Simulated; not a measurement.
Reactions of H$_{6}$OSeSi$_{2}$, SMILES `O[SiH2][Se][SiH3]`.

Gas-phase electronic energies from the program, PBE0-D4/def2-TZVP geometries. CCSD(T)/CBS is the MP2 limit (def2-TZVPP, def2-QZVPP) plus CCSD(T) − MP2 in def2-TZVPP, frozen cores. This one scheme is used for every species. Double bonds are as drawn, so ΔE can hold a change between cis and trans. DFT in def2-TZVPP. For Se outer-core shells are correlated without core-valence functions, which leaves a few kJ/mol of doubt a bond. Scalar relativity is left out up to krypton. Each species was taken in one conformer, which may not be the lowest.

```tsv
reaction	B2PLYP (kJ/mol)	PBE0-D4 (kJ/mol)	r2SCAN-D4 (kJ/mol)
`O[SiH2][Se][SiH3]` + `C#CN` → `C#CN[SiH3]` + `O[SiH2][SeH]`	11	24	20
`O[SiH2][Se][SiH3]` + `C=C(S)Cl` → `C=C(Cl)S[SiH3]` + `O[SiH2][SeH]`	10	12	11
`O[SiH2][Se][SiH3]` + `N[Si](O)(F)F` → `O[SiH2]N[Si](O)(F)F` + `[SiH3][SeH]`	-3	6	2
`O[SiH2][Se][SiH3]` + `CC` → `CC[Se][SiH3]` + `O[SiH3]`	119	127	127
`O[SiH2][Se][SiH3]` + `CNB[SiH3]` → `CN([SiH3])B[SiH3]` + `O[SiH2][SeH]`	39	46	43
`O[SiH2][Se][SiH3]` + `O[SiH](O)O` → `O[SiH2]O[SiH](O)O` + `[SiH3][SeH]`	-61	-46	-54
`O[SiH2][Se][SiH3]` + `[NH2][Al]([OH])[SH]` → `[NH2][Al]([SH])[O][SiH3]` + `O[SiH2][SeH]`	-53	-36	-44
`O[SiH2][Se][SiH3]` + `C=NC` → `C/N=C\[SiH3]` + `O[SiH2][SeH]`	83	86	83
`O[SiH2][Se][SiH3]` + `N=C(O)CO` → `OC/C(O)=N\[SiH3]` + `O[SiH2][SeH]`	13	21	15
`O[SiH2][Se][SiH3]` + `O[SiH](O)S` → `O[SiH2]S[SiH](O)O` + `[SiH3][SeH]`	-8	-9	-11
```

**Question.** Give the CCSD(T)/CBS values in the same order. (Estimate.)

**Answer.** Computed: 17, 12, 1, 121, 39, -56, -44, 87, 20, -6 kJ/mol.

Largest T1 diagnostic: 0.014, for `CNB[SiH3]`.

Wall times of runs on species here (6 to 15 atoms): PBE0-D4/def2-TZVPP single point (24 runs), 0.6 to 16 s each on 2 to 4 threads, plus one NVIDIA H100 GPU for 4 of the runs; CCSD(T)/def2-QZVPP single point (2 runs), 2.9 to 4.8 min each on 2 threads. They ran on various AMD EPYC, Arm Neoverse and Intel Xeon processors (where recorded). Some hosts and some GPUs were shared, so the times are rough. The program was a development build.
